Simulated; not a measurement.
Start from `C[O][Mg][SH]` and change one atom or group to get `C[O][Mg][F]`.

PBE0-D4/def2-TZVP geometries, multiplicity 1. Each molecule was computed in one conformer, which needn't be the lowest.

```tsv
property	`C[O][Mg][SH]`
HOMO energy (ωB97M-V/def2-TZVPP) / eV	-9.33
LUMO energy (B3LYP/def2-TZVPP) / eV	-1.55
size of the dipole moment (PBE/def2-TZVPP) / D	1.10
HOMO energy (PBE/def2-TZVPP) / eV	-5.76
HOMO–LUMO gap (ωB97M-V/def2-TZVPP) / eV	9.39
LUMO energy (ωB97M-V/def2-TZVPP) / eV	0.06
```

**Question.** What does the change do to each property? (Estimate.)

**Answer.** The calculation gave: 
| property | `C[O][Mg][F]` | shift |
| --- | --- | --- |
| HOMO energy (ωB97M-V/def2-TZVPP) / eV | -9.84 | -0.51 |
| LUMO energy (B3LYP/def2-TZVPP) / eV | -1.74 | -0.19 |
| size of the dipole moment (PBE/def2-TZVPP) / D | 1.56 | 0.46 |
| HOMO energy (PBE/def2-TZVPP) / eV | -5.90 | -0.14 |
| HOMO–LUMO gap (ωB97M-V/def2-TZVPP) / eV | 9.71 | 0.32 |
| LUMO energy (ωB97M-V/def2-TZVPP) / eV | -0.13 | -0.19 |

With PBE0 the HOMO falls by 0.27 eV and the LUMO falls by 0.13 eV, so the gap widens by about 0.14 eV. PBE moves the HOMO by -0.14 eV and ωB97M-V by -0.51 eV. Dipoles are sizes alone; their direction can turn.

B3LYP here is the variant with VWN-RPA as its local correlation; programs differ in this.

Positive LUMOs are unbound, so they and the gaps depend on the basis.

Wall-clock times of runs on species here (7 to 8 atoms): PBE0-D4/def2-TZVPP single point (2 runs), 1.5 to 1.9 s each; B97M-V/def2-TZVPP single point (2 runs), 4.5 to 8 s each; wB97M-V/def2-TZVPP single point (2 runs), 5.5 to 8.5 s each; PBE0-D4/def2-TZVP relaxation (2 runs), 14 to 19 s each; PBE0-D4/def2-TZVP vibrational analysis (2 runs), 52 to 67 s each. They ran on 2 threads (processor not recorded). The program was a development build.
